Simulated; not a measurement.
C₄H₁₁Cl₃GaN⁻, that is Ga(NH2tBu)Cl3 with one electron more, relaxed as a doublet with UKS PBE-D4/def2-SVP, starting from the PBE-D4/def2-SVP geometry of the neutral singlet. Force threshold 0.03 eV/Å.

The highest occupied level of the relaxed charge -1 doublet lies above zero (up to 0.70 eV). By energy differences its removal costs 0.42 eV (each at its own geometry, to the charge 0 singlet, at PBE0-D4/def2-TZVP). The relaxation made no stability test and no search for a lower SCF solution.

Start:

```csv
atom,x (Å),y (Å),z (Å)
Ga1,-1.1300,-0.4797,-2.3208
N2,0.4058,-0.1457,-0.9431
C3,0.2692,0.1127,0.5409
C4,1.6835,0.2791,1.1193
C5,-0.5466,1.3959,0.7322
C6,-0.4356,-1.0913,1.1751
H7,1.0123,-0.9697,-1.0910
H8,0.9271,0.6328,-1.3800
H9,2.2929,-0.6364,0.9693
H10,1.6330,0.4726,2.2088
H11,2.2144,1.1340,0.6512
H12,-0.0563,2.2637,0.2445
H13,-1.5621,1.3004,0.3032
H14,-0.6366,1.6212,1.8125
H15,-1.4525,-1.2327,0.7623
H16,0.1304,-2.0296,1.0005
H17,-0.5148,-0.9415,2.2692
Cl18,0.2458,-0.6674,-4.0162
Cl19,-2.3723,1.3110,-2.3279
Cl20,-2.1077,-2.3294,-1.7101
```

(1) Estimate the energy that the relaxation releases and the steps that it takes.

(2) Does the start keep its bonding?

(3) Predict the relaxed structure.

Results:

(1) 1.37 eV, in 22 steps; 48 s on 2 threads of AMD EPYC 7R13 on a shared host and a share (18 GiB) of an NVIDIA H100 80GB HBM3. No frequencies were taken in this run, so the end may be a saddle point.

(2) By distances, no bond broke or formed. The bond that changes most is Ga1–Cl20, from 2.18 to 2.48 Å (atoms count from 1).

(3) 
```xyz
20

Ga   -1.2602   -0.6731   -2.4829
N     0.3295   -0.2693   -0.9378
C     0.2400    0.1364    0.4823
C     1.6333    0.0238    1.1359
C    -0.2553    1.5897    0.5423
C    -0.7533   -0.8059    1.1837
H     0.6983   -1.2337   -1.0260
H     0.9166    0.3612   -1.5086
H     2.0085   -1.0207    1.0907
H     1.6015    0.3292    2.2036
H     2.3679    0.6755    0.6161
H     0.4514    2.2694    0.0195
H    -1.2479    1.6650    0.0532
H    -0.3396    1.9251    1.5969
H    -1.7669   -0.6577    0.7593
H    -0.4702   -1.8658    1.0183
H    -0.7777   -0.6015    2.2743
Cl    0.2297    0.7234   -3.8072
Cl   -3.0358    0.4193   -1.2903
Cl   -0.5698   -2.9902   -1.9233
```
Bond lengths: 3 × C–C 1.54 Å; 3 × Cl–Ga 2.40 to 2.48 Å; 1 × Ga–N 2.25 Å; 1 × C–N 1.48 Å; 9 × C–H 1.11 Å; 2 × H–N 1.03 to 1.04 Å.
